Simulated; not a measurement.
Values are calculated unless marked as measured or tabulated.
Fr, 87 electrons, occupied as [Rn] 6d1 (not the ground configuration). Level of theory: non-relativistic Kohn-Sham, revPBE, spin-polarised, spherical densities, point nucleus; open shells are filled with parallel spins first (spin-orbit coupling, left out, can overturn this in heavy ions); relativity is left out, which matters for an element this heavy (a radial shooting solver on a logarithmic mesh with Libxc functionals).

Radial electron density D(r) = 4 pi r^2 rho(r):

```
   r/bohr * D(r) (the largest magnitude, 160, reaches the edge; | marks zero)
 0.001338 |  *
 0.001873 |    *
 0.002642 |        *
 0.003697 |              *
 0.005173 |                     *
 0.007239 |                              *
  0.01013 |                                    *
  0.01418 |                                      *
  0.01984 |                                   *
  0.02776 |                                     *
  0.03916 |                                               *
  0.05479 |                                                      *
  0.07667 |                                               *
   0.1073 |                                                *
   0.1501 |                                                  *
   0.2101 |                                  *
    0.294 |                                   *
   0.4114 |                              *
   0.5803 |            *
    0.812 |         *
    1.136 |     *
     1.59 | *
    2.225 | *
    3.114 |*
    4.357 *
    6.097 *
      8.6 *
    12.03 *
    16.84 *
    23.57 *
```

D(r) has 4 maxima, at r = 0.0130, 0.0535, 0.135, 0.331 bohr, and minima at 0.0224, 0.0900, 0.241 bohr, inside which lie 1.92, 11.45, 30.76 electrons.

The run behind this needed 0.38 s of wall time on one thread (processor not recorded).
